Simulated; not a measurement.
Reactions of CH4Cl2OSi2, SMILES `[SiH3][SiH]1OC1(Cl)Cl`.

Computed with an electronic-structure code on PBE0-D4/def2-TZVP structures; ΔE is electronic, products minus reactants. CCSD(T)/CBS is the MP2 limit (def2-TZVPP, def2-QZVPP) plus CCSD(T) − MP2 in def2-TZVPP, frozen cores. This one scheme is used for every species, atoms too. For atomizations the MP2-based limit and the directly extrapolated one differ by several kJ/mol either way, and by 10 to 25 for some Ge, Se and Sn compounds, so smaller differences from it don't rank the levels. Functionals use def2-TZVPP. No spin–orbit coupling; open shells (•) take unrestricted orbitals. Spin–orbit coupling would lower the free atoms: a little for C, Cl, O, Si. For Se outer-core shells are correlated without core-valence functions, so the limit isn't a true one: a few kJ/mol of doubt a bond, and 10 to 20 or more in all where bonds break to atoms. Scalar relativity is left out up to krypton. One conformer a species, not always the lowest.

| reaction | CCSD(T)/CBS(def2) (kJ/mol) |
| --- | --- |
| `[SiH3][SiH]1OC1(Cl)Cl` → C• + 2 Cl• + 4 H• + O• + 2 Si• | 3169 |
| `[SiH3][SiH]1OC1(Cl)Cl` + H₂ → `ClC1(Cl)O[SiH2]1` + SiH₄ | -12 |
| `[SiH3][SiH]1OC1(Cl)Cl` + `[AlH2][SeH]` → `[AlH2][Se][SiH3]` + `ClC1(Cl)O[SiH2]1` | ? |
| `[SiH3][SiH]1OC1(Cl)Cl` + `B[Si](O)(F)Cl` → `B[Si](F)(Cl)O[SiH3]` + `ClC1(Cl)O[SiH2]1` | ? |
| `[SiH3][SiH]1OC1(Cl)Cl` + `F[SiH2][CH2][AlH2]` → `F[SiH]([SiH3])[CH2][AlH2]` + `ClC1(Cl)O[SiH2]1` | ? |
| `[SiH3][SiH]1OC1(Cl)Cl` + `OC(F)(F)F` → `FC(F)(F)O[SiH3]` + `ClC1(Cl)O[SiH2]1` | -76 |
| `[SiH3][SiH]1OC1(Cl)Cl` + `C=CN[SiH2]Cl` → `C=CN([SiH3])[SiH2]Cl` + `ClC1(Cl)O[SiH2]1` | -30 |
| `[SiH3][SiH]1OC1(Cl)Cl` → `ClC1(Cl)O[SiH2]1` + `[SiH2]` | 244 |
| `[SiH3][SiH]1OC1(Cl)Cl` + `OC(O)(F)Cl` → `OC(F)(Cl)O[SiH3]` + `ClC1(Cl)O[SiH2]1` | -75 |

Question: Fill in the missing values. (Estimate.)

Answer: Computed: `[SiH3][SiH]1OC1(Cl)Cl` + `[AlH2][SeH]` → `[AlH2][Se][SiH3]` + `ClC1(Cl)O[SiH2]1`: -57.4 kJ/mol; `[SiH3][SiH]1OC1(Cl)Cl` + `B[Si](O)(F)Cl` → `B[Si](F)(Cl)O[SiH3]` + `ClC1(Cl)O[SiH2]1`: -95.1 kJ/mol; `[SiH3][SiH]1OC1(Cl)Cl` + `F[SiH2][CH2][AlH2]` → `F[SiH]([SiH3])[CH2][AlH2]` + `ClC1(Cl)O[SiH2]1`: +9.8 kJ/mol.

Largest T1 diagnostic: 0.015, for `[SiH3][SiH]1OC1(Cl)Cl`.

Wall times of runs on species here (2 to 14 atoms): CCSD(T)/def2-QZVPP single point (3 runs), 0.15 to 12 s each on 2 threads; MP2/def2-QZVPP single point (14 runs), 6.5 to 40 s each on 2 to 4 threads, plus one NVIDIA H100 GPU for one of the runs; PBE0-D4/def2-TZVP relaxation (17 runs), 0.15 s to 3.1 min each on 2 to 4 threads, plus one NVIDIA H100 GPU for one of the runs; PBE0-D4/def2-TZVP vibrational analysis (14 runs), 0.15 s to 3.1 min each on 2 to 4 threads. They ran on various AMD EPYC, Arm Neoverse and Intel Xeon processors (where recorded). Some hosts and some GPUs were shared, and the program was a development build.
